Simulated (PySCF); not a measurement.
Compound: C6H6FOP.
Structure used (GFN2-xTB), in Å, numbered top down from 1:
```
atom  x, y, z in Å
C1    -2.499   -0.268   -0.046
O2    -1.602    0.740    0.349
C3    -0.268    0.494    0.305
C4     0.300   -0.706   -0.110
C5     1.669   -0.920   -0.141
C6     2.611    0.012    0.228
P7     2.271    1.614    0.797
C8     0.541    1.555    0.717
F9    -0.097    2.687    1.105
H10   -2.353   -0.548   -1.094
H11   -3.491    0.164    0.075
H12   -2.411   -1.156    0.588
H13   -0.344   -1.513   -0.424
H14    2.012   -1.889   -0.480
H15    3.656   -0.258    0.166
```

Theory: TDDFT CAM-B3LYP/def2-SVPD, vertical, gas phase, core orbitals frozen in the response (PySCF).

Kohn–Sham orbitals with the atoms that hold most of them (Löwdin shares over 4%, at most four atoms; ? is withheld):

| orbital | ε (eV) | atoms |
| --- | --- | --- |
| LUMO+2 | 1.15 | C1 25%, H13 11%, H10 11%, H12 11% |
| LUMO+1 | 0.46 | C5 20%, C6 20%, C3 16%, C8 13% |
| LUMO | -0.55 | ? |
| HOMO | -8.20 | ? |
| HOMO-1 | -8.36 | P7 29%, C8 18%, C4 17%, C5 11% |
| HOMO-2 | -9.51 | P7 62%, C8 12%, C6 11%, C5 5% |
| HOMO-3 | -10.98 | O2 27%, C5 17%, C6 16%, C1 9% |

**Question.** Which atoms hold the HOMO, and with what shares?

**Answer.** O2 (bonded to 2 C) 20%; C6 (bonded to C, P and H) 18%; C3 (bonded to 2 C and O) 14%; C8 (bonded to C, F and P) 13%. By element: carbon 46% or more, oxygen 20%.

**Question.** Which atoms hold the LUMO, and with what shares?

**Answer.** P7 (bonded to 2 C) 36%; C8 (bonded to C, F and P) 16%; C4 (bonded to 2 C and H) 16%; C6 (bonded to C, P and H) 13%. By element: carbon 45% or more, phosphorus 36%.

**Question.** How does S1 compare with the orbital gap of 7.65 eV?

**Answer.** S1 is at 4.54 eV (f = 0.022), 3.11 eV below the gap, made of HOMO→LUMO (75%), HOMO-1→LUMO+1 (18%). 

**Question.** Give energy, strength and leading configuration of S1, S2, S3, S5 and S6, and follow the Löwdin shares of the leading atoms from the occupied to the empty orbital.

**Answer.** 
- S1 (4.54 eV, f 0.022), HOMO→LUMO (75%): O2 20% → at most 13%, C6 18% → 13%, P7 at most 14% → 36%, C8 13% → 16%
- S2 (5.13 eV, f 0.069), HOMO-1→LUMO (78%): P7 29% → 36%, C8 18% → 16%
- S3 (5.41 eV, f 0.019), HOMO-2→LUMO (98%): P7 62% → 36%, C8 12% → 16%
- S5 (6.20 eV, f 0.525), HOMO→LUMO+1 (72%): O2 20% → at most 13%, C6 18% → 20%, C5 at most 14% → 20%
- S6 (6.39 eV, f 0.0000), HOMO-2→LUMO+1 (96%): P7 62% → at most 13%, C8 12% → 13%, C5 5% → 20%, C6 11% → 20%

Löwdin shares depend on the basis, the more so with diffuse functions.

One conformer stands for the species.

Timing: the TDDFT CAM-B3LYP/def2-SVPD run behind this (15 atoms in its input) needed 48 s on one thread (processor not recorded).
